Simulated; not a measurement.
Consider the redistribution: `[CH3][Al]1[BH][SiH2]1` + `N[SiH]([SiH3])Cl` → `[SiH3][Al]1[BH][SiH2]1` + `C[SiH](N)Cl`.

Computed with an electronic-structure code on PBE0-D4/def2-TZVP structures; ΔE is electronic, products minus reactants. CCSD(T)/CBS is the MP2 limit (def2-TZVPP, def2-QZVPP) plus CCSD(T) − MP2 in def2-TZVPP, frozen cores. DFT in def2-TZVPP. Each species was taken in one conformer, which may not be the lowest. Close contacts that the SMILES don't draw, and that count in the energies: H···Al 1.92 Å in `[CH3][Al]1[BH][SiH2]1`; H···Al 1.90 Å in `[SiH3][Al]1[BH][SiH2]1`.

```
             level  ΔE (kJ/mol)  difference from CCSD(T)/CBS
         revPBE-D4        -23.9                          1.4
           PBE0-D4        -25.3                          0.0
          BHLYP-D4        -23.7                          1.6
              PBE0        -25.8                         -0.5
           r2SCANh        -25.5                         -0.2
      MP2/def2-SVP        -27.4                         -2.1
     HF/def2-TZVPP        -27.6                         -2.3
    MP2/def2-TZVPP        -26.5                         -1.2
SCS-MP2/def2-TZVPP        -26.2                         -0.9
   CCSD/def2-TZVPP        -27.3                         -2.0
       CCSD(T)/CBS        -25.3                            0
```

Largest T1 diagnostic among the species: 0.016.

From BLYP to BHLYP (50 % exact exchange), in def2-TZVPP and without D4, ΔE moves by −4.0 kJ/mol. Leaving LDA and LC-ωPBE aside and taking each functional with its dispersion term where it has one, the values, not all of them listed here, spread over 7.1 kJ/mol, from PBE-QIDH to BLYP-D4.

CCSD(T)/CBS has its own doubt, a few kJ/mol and more with outer-core shells, so smaller differences from it don't rank the levels.

Wall times of runs on species here (10 atoms): revPBE-D4/def2-TZVPP single point (4 runs), 2.1 to 3.4 s each on 2 threads; PBE-D4/def2-TZVPP single point (4 runs), 2.7 to 4.1 s each on 2 threads; MP2/def2-QZVPP single point (4 runs), 23 to 36 s each on 2 threads; PBE0-D4/def2-TZVP vibrational analysis (4 runs), 95 s to 3.4 min each on 2 threads, plus one NVIDIA H100 GPU for one of the runs. They ran on various AMD EPYC and Arm Neoverse processors (where recorded). Some hosts and some GPUs were shared with other jobs. The program was a development build.
